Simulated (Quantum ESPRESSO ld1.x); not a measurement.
The numbers below are computed, except where a source is named.
Question: Species: the uranium ion U3+. Configuration: [Rn] 5f(up 1.5, down 1.5) (fractional occupations, a model configuration). Code: ld1.x of Quantum ESPRESSO 7.5. Model: scalar-relativistic Kohn-Sham, LDA (Slater exchange, VWN5 correlation), spin-polarised, spherical densities, point nucleus. Some entries of the table are withheld. Estimate them.

| orbital | occ. | eigenvalue (eV) | <r> (bohr) |
|---|---|---|---|
| 1s | 2 | -116048 | 0.01364 |
| 2s | 2 | -21717.7 | 0.05730 |
| 2p | 6 | -18041.4 | 0.05341 |
| 3s | 2 | (1) | (2) |
| 3p | 6 | -4480.16 | 0.1522 |
| 3d | 10 | -3597.26 | 0.1384 |
| 4s | 2 | -1417.68 | 0.3203 |
| 4p | 6 | -1084.67 | 0.3452 |
| 4d | 10 | -750.423 | 0.3582 |
| 4f | 14 | -395.859 | 0.3547 |
| 5s | 2 | -333.136 | 0.6664 |
| 5p | 6 | -229.918 | 0.7512 |
| 5d | 10 | -121.762 | (3) |
| 6s | 2 | -70.8087 | 1.463 |
| 6p | 6 | -45.7430 | 1.783 |
| 5f | 3 | -25.9682 | 1.410 |

Answer: 
(1) 3s eigenvalue (eV): -5500.00
(2) 3s <r> (bohr): 0.1479
(3) 5d <r> (bohr): 0.8835

Cost: the run behind this took 0.97 s on one thread (processor not recorded).
